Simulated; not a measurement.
Consider the redistribution: `C=[CH][GaH2]` + `CB(C)[SiH3]` → `[CH3][GaH2]` + `C=CB(C)[SiH3]`.

Gas-phase electronic energies from the program, PBE0-D4/def2-TZVP geometries. CCSD(T)/CBS is the MP2 limit (def2-TZVPP, def2-QZVPP) plus CCSD(T) − MP2 in def2-TZVPP, frozen cores. Functionals use def2-TZVPP. B3LYP here is the variant with VWN-RPA as its local correlation; programs differ in this. For Ga outer-core shells are correlated without core-valence functions, which leaves a few kJ/mol of doubt a bond. Scalar relativity is left out up to krypton. Each species was taken in one conformer, which may not be the lowest.

Q: Is it downhill or uphill in electronic energy at CCSD(T)/CBS, and by how much? (An estimate is asked.)

A: Computed: Downhill: ΔE = -0.07 eV.

Q: What do these levels give: PBE-D4, r2SCAN-D4, ωB97M-V, B2PLYP, r2SCAN, PBE0, B3LYP, HF/def2-TZVPP, HF/def2-QZVPP, MP2/def2-QZVPP, SCS-MP2/def2-QZVPP, CCSD/CBS(def2)? (An estimate is asked.)

A: the program gave: PBE-D4 -0.09, r2SCAN-D4 -0.08, ωB97M-V -0.06, B2PLYP -0.08, r2SCAN -0.07, PBE0 -0.07, B3LYP -0.07, HF/def2-TZVPP -0.03, HF/def2-QZVPP -0.04, MP2/def2-QZVPP -0.08, SCS-MP2/def2-QZVPP -0.07, CCSD/CBS(def2) -0.06 eV.

Largest T1 diagnostic among the species: 0.013.

In def2-TZVPP, CCSD(T) changes the Hartree–Fock value by −0.04 eV (the triples alone add −0.01 eV) and MP2 changes it by −0.05 eV.

Wall-clock times of runs on species here (7 to 14 atoms): PBE-D4/def2-TZVPP single point (4 runs), 1.2 to 3.2 s each; B97M-V/def2-TZVPP single point (3 runs), 5.5 to 7 s each; MP2/def2-QZVPP single point (4 runs), 9 to 38 s each; CCSD(T)/def2-TZVPP single point (4 runs), 17 s to 3.4 min each. They ran on 2 to 4 threads of Arm Neoverse V1 or Arm Neoverse V2 (where recorded). Some hosts were shared with other jobs. The program was a development build.
